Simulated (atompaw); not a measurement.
# An all-electron radial function and its pseudo partner (protactinium (Pa))

Columns: radius, all-electron u(r) and pseudo u(r) of the 7s shell (level -14.87 eV) of protactinium in the configuration [Xe] 4f14 5d10 5f2 6s2 6p6 6d1 7s0 7p0; LDA (PW92), scalar-relativistic, PAW (atompaw) scheme, atompaw 4.2.0.5.

```csv
r (bohr),all-electron,pseudo
0.115,0.1081,-0.0135
0.231,-0.1417,-0.0260
0.346,-0.0339,-0.0364
0.462,0.1716,-0.0440
0.577,0.2122,-0.0477
0.692,0.1098,-0.0469
0.808,-0.0484,-0.0411
0.923,-0.1922,-0.0298
1.038,-0.2905,-0.0129
1.154,-0.3355,0.0099
1.269,-0.3314,0.0381
1.385,-0.2886,0.0717
1.500,-0.2190,0.1099
1.615,-0.1326,0.1521
1.731,-0.0368,0.1979
1.846,0.0604,0.2457
1.962,0.1558,0.2952
2.077,0.2444,0.3445
2.192,0.3250,0.3929
2.308,0.3970,0.4398
2.423,0.4586,0.4834
2.538,0.5102,0.5229
2.654,0.5526,0.5579
2.769,0.5855,0.5871
2.885,0.6100,0.6102
3.000,0.6265,0.6265
```

(1) How many radial nodes do the two functions have?

(2) Is the pseudo-wave norm-conserving?

Results:

(1) The all-electron 7s function has n − l − 1 = 6 (the table is too coarse to show those close to the nucleus); the pseudo-wave has 1, since 1 lower shell of the same l stays in the valence.

(2) No, it belongs to a PAW set: the norm inside the radius is not constrained, and the difference is carried by the augmentation charge.

Run time: the atompaw run behind this took 14 s of wall time on one thread (processor not recorded).
